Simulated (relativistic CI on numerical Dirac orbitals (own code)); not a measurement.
**Fm74+: sensitivity of the levels to the model**

Base calculation: Dirac-Coulomb-Breit CI, separate exchange-only KLI orbitals for each configuration, model QED (radiative potential, 1s self-energy scaled to tabulated hydrogen-like ionisation energies), unscaled Slater integrals.

Configurations in the expansion (outside the closed core [Ne]): 3s²3p⁶3d⁸, 3s²3p⁵3d⁹, 3s²3p⁴3d¹⁰, 3s3p⁶3d⁹, 3p⁶3d¹⁰, 3s3p⁵3d¹⁰, 3s²3p⁶3d⁷4s, 3s²3p⁶3d⁷4p, 3s²3p⁴3d⁹4s, 3s²3p⁶3d⁷4d, 3s²3p⁵3d⁸4s, 3s²3p⁶3d⁷4f, 3s²3p⁴3d⁹4p, 3s²3p⁴3d⁹4d, 3s²3p⁵3d⁸4p, 3s²3p⁶3d⁶4s², 3s3p⁵3d⁹4s, 3s²3p⁶3d⁶4s4p, 3s²3p⁵3d⁸4d, 3s3p⁵3d⁹4p, 3s²3p⁶3d⁷5s, 3s²3p⁵3d⁸4f, 3s²3p⁶3d⁶4s4d, 3s²3p⁶3d⁶4p², 3s3p⁶3d⁸4s, 3s²3p⁵3d⁷4s², 3s3p⁵3d⁹4d, 3s²3p⁶3d⁷5p, 3s²3p⁶3d⁶4p4d, 3p⁶3d⁹4s, 3s²3p⁶3d⁷5d, 3s²3p⁵3d⁷4s4p, 3s3p⁶3d⁸4p, 3s²3p⁶3d⁷5f, 3s²3p⁶3d⁷5g, 3p⁶3d⁹4p. Levels of other configurations are missing.

Variants: (1) Breit term removed; (2) configuration mixing switched off. Shifts of the energy above 3s²3p⁶3d⁸ ³F4, in eV, for the lowest level and the first level of each name with at least 55 % of one term (blank where a level changes its place among those of its configuration and J or its character, or is not in the variant):

| Level | Base | Δ(1) | Δ(2) |
| --- | --- | --- | --- |
| 3s²3p⁶3d⁸ ³F4 | 0.00 | 0.00 | 0.00 |
| 3s²3p⁶3d⁸ ¹S0 | 46.01 | -4.48 | +1.74 |
| 3s²3p⁶3d⁸ ³F3 | 280.24 | +3.90 | -0.17 |
| 3s²3p⁶3d⁸ ¹G4 | 300.51 | +5.93 | -0.06 |
| 3s²3p⁶3d⁸ ³P1 | 303.70 | +1.28 | +0.26 |
| 3s²3p⁶3d⁸ ³F2 | 571.07 | +8.30 | -0.03 |
| 3s²3p⁶3d⁸ ³P0 | 608.14 | +5.58 | +1.00 |
| 3s²3p⁵3d⁹ ³F°4 | 828.78 | +7.19 | -0.61 |
| 3s²3p⁵3d⁹ ³D°3 | 867.53 | +6.79 | +0.23 |
| 3s²3p⁵3d⁹ ¹P°1 | 884.30 | +4.89 | +1.08 |
| 3s²3p⁵3d⁹ ³P°0 | 1143.65 | +9.10 | +0.11 |
| 3s²3p⁴3d¹⁰ ³P2 | 1704.55 | +13.11 | +0.63 |
| 3s²3p⁴3d¹⁰ ¹S0 | 1736.03 | +11.41 | -0.93 |
| 3s²3p⁵3d⁹ ³F°2 | 2572.21 | +25.89 | -0.47 |

At this charge energies of transitions that change n are usually good to better than 1 %, and those within a shell (Δn = 0) to a few per cent.

Ionisation energy from the two ground configurations alone: base 9567.58 eV; Breit term removed 9577.18 eV. The NIST ASD value (theoretical) is 9570 eV.

LS names give the leading component of a level, which can be under half, so a name can repeat, a term be missing and a line seem to break the LS rules.

Timing: 3 timed runs behind this needed 4.6 to 6.7 s of wall time each, on one thread (processor not recorded).
